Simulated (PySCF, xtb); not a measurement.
In(H)2(OH)(HOMe) (CH7InO2), SMILES CO.[OH][InH2] (of its parts, which are bonded in the computed structure), neutral, multiplicity 1.

GFN2-xTB (xtb) at its own geometry gives an orbital gap of 5.53 eV and a dipole moment of 3.51 D.

Geometry optimised at B3LYP-D3(BJ)/def2-SVP. The structure was generated by enumeration; whether it is a known compound was not checked. The def2 effective core potentials stand for the cores of In; spin–orbit coupling is left out.

Question: What does PBE/def2-TZVP run with PySCF give? (An estimate is asked for; the answer gives what the named calculation found.)

Answer: gap 4.75 eV (levels -5.96 and -1.21 eV), dipole 3.61 D.
